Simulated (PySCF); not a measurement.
C₃H₆Si, singlet, geometry from GFN2-xTB; CASSCF(8,6)/6-31G (PySCF).

A correct input:

PySCF was given this input:
```python
from pyscf import gto, scf, mcscf
import numpy

mol = gto.M(
    atom='''
Si   -0.38899740   -0.58284897   -0.43516868
C    -1.78964912    0.15893730    0.60926038
C     1.17688432    0.31298191   -0.01682829
C     2.19112697    0.89712498    0.25772308
H    -0.65743343   -0.39586877   -1.86718525
H    -0.20448568   -2.00494994   -0.11693105
H    -1.58876616    0.05279494    1.67188466
H    -1.91687952    1.21840627    0.40400822
H    -2.73598435   -0.33319451    0.40172503
H     3.07933976    1.40843250    0.49792895
''',
    basis='6-31g',
    verbose=4,
)

mf = scf.RHF(mol)
mf.kernel()
mc = mcscf.CASSCF(mf, 6, 8)
mc.fix_spin_(ss=0.0)
mc.kernel()
occ = numpy.linalg.eigvalsh(mc.fcisolver.make_rdm1(mc.ci, mc.ncas, mc.nelecas))[::-1]
ss = mc.fcisolver.spin_square(mc.ci, mc.ncas, mc.nelecas)[0]
print('natural occupations', occ.round(4), ' <S^2>', round(ss, 4))
```

It converges to -405.94883 Eh.

Edit:
```diff
 mc.fix_spin_(ss=0.0)
+mc.max_cycle_macro = 1
 mc.kernel()
```

**Question.** Predict the outcome of the edited job.

**Answer.** max_cycle_macro is too small. The run doesn't converge: `1-step CASSCF not converged,   1 macro ( 21 JK   4 micro) steps`.

Edit:
```diff
 mf.kernel()
-mc = mcscf.CASSCF(mf, 6, 8)
+mc = mcscf.CASSCF(mf, 53, 8)
 mc.fix_spin_(ss=0.0)
```

**Question.** Predict the outcome of the edited job.

**Answer.** The active space reaches past the basis. The run stops with an error: `AssertionError`.
